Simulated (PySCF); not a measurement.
GeH7NSSi, SMILES N[SiH2][S][GeH3]. Atoms are numbered in the order given.

```xyz
11

Si    -1.3784    -0.9442    -0.9263
N     -2.2300    -0.7591     0.5647
S      0.2077     0.5049    -1.2464
Ge     1.1051     0.4215     0.8110
H     -2.2737    -0.7410    -2.0961
H     -0.8301    -2.3272    -0.8958
H     -2.6842     0.1112     0.8226
H     -1.9583    -1.2967     1.3811
H      2.5288     0.9929     0.6862
H      1.1550    -1.0405     1.3043
H      0.2833     1.2678     1.8037
```

Geometry: B3LYP-D3(BJ)/def2-SVP. This is a generated structure with no PubChem entry under its InChIKey; it may be hypothetical. The values are those of a single conformer.

All values below come from B3LYP/def2-TZVP run with PySCF.

Atomic charges (e):

```tsv
atom	meta-Löwdin	Mulliken	IAO	Löwdin
Si1	0.72	0.43	0.86	-0.07
N2	-0.73	-0.61	-0.86	-0.27
S3	-0.42	…	-0.44	0.16
Ge4	0.36	…	0.45	0.15
H5	-0.11	…	-0.14	-0.04
H6	-0.12	…	-0.15	-0.04
H7	0.24	0.23	0.27	0.16
H8	0.24	0.23	0.27	0.16
H9	-0.05	0.00	-0.08	-0.06
H10	-0.07	-0.01	-0.09	-0.06
H11	-0.07	-0.02	-0.09	-0.07
```

Q: Some entries are withheld; supply them. (An estimate is asked for; the answer gives what the named calculation found.)

A: 
- S3, Mulliken: -0.37
- Ge4, Mulliken: 0.22
- H5, Mulliken: -0.05
- H6, Mulliken: -0.05
